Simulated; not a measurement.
Question: Coulomb parameter of the 4f shell of the gadolinium ion Gd+ in the model configuration [Xe] 4f7 5d1 6s1, as a second difference U = [E(n + 1) + E(n - 1) - 2 E(n)] / (1)^2 with all orbitals relaxed. "Bare": the charge of the atom changes with n. "Screened": the 6s shell takes up the change at fixed total charge, which measures U(4f,4f) + U(6s,6s) - 2 U(4f,6s). All-electron calculation, scalar-relativistic Kohn-Sham, PBE, spin-unpolarised, spherical densities, point nucleus. Program: a radial shooting solver on a logarithmic mesh with Libxc functionals. Estimate both.

Answer: U(bare) = 15.262 eV, U(screened by 6s) = 7.021 eV, against the Slater integral F0(4f,4f) = 29.475 eV with frozen orbitals.

Run times: 5 timed runs behind this took 0.17 to 0.19 s of wall time each (median 0.18 s), on one thread (processor not recorded).
